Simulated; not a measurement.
The numbers below are computed, except where a source is named.
Ionisation of neutral radium, [Rn] 7s2, to Ra+, [Rn] 7s1, under several functionals. Scalar-relativistic Kohn-Sham, spin-unpolarised, spherical densities, finite nucleus; a radial shooting solver on a logarithmic mesh with Libxc functionals.

functional,E(Ra) (hartree),Exc (hartree),IE (eV),-e(HOMO) (eV),<r> HOMO (bohr),IE error (eV)
XLYP,-24965.3634,-438.4971,5.379,3.148,4.745,+0.100
"LDA (Slater exchange, VWN5 correlation)",-24950.2497,-423.5017,5.636,3.417,4.681,+0.358
OLYP,-24971.2439,-444.6856,5.085,2.958,4.827,-0.193
PW91,-24965.0613,-438.2225,5.474,3.314,4.730,+0.196
TASK exchange with Perdew-Wang LDA correlation,-24963.6876,-433.3377,5.258,3.393,4.958,-0.020
r2SCAN,-24965.9348,-436.7027,5.407,3.325,4.815,+0.128
BLYP,-24964.1274,-437.2667,5.362,3.134,4.735,+0.084
revPBE,-24963.4152,-436.5885,5.364,3.232,4.764,+0.086
BP86,-24965.5432,-438.6963,5.612,3.416,4.705,+0.333
exchange-only LDA,-24940.9440,-414.1128,4.815,2.640,4.837,-0.464
PBEsol,-24956.6577,-429.8575,5.468,3.305,4.713,+0.189
HCTH/407,-24976.3195,-449.9518,5.424,3.271,4.820,+0.146

NIST Atomic Spectra Database: 5.278 eV (measured). Closest: TASK exchange with Perdew-Wang LDA correlation. The Delta-SCF values span 0.82 eV, the total energies 35.38 hartree. The highest occupied level is 7s. Spin polarisation and multiplet splitting are left out, so open shells lie too high by an amount that depends on their filling.

Beside tabulated values, note that spin-unpolarised runs miss the spin-polarisation part of the exchange energy of open shells, and scalar-relativistic runs lack spin-orbit coupling.

Run times: 24 timed runs behind this needed 0.15 to 0.21 s of wall time each (median 0.17 s), on one thread (processor not recorded).
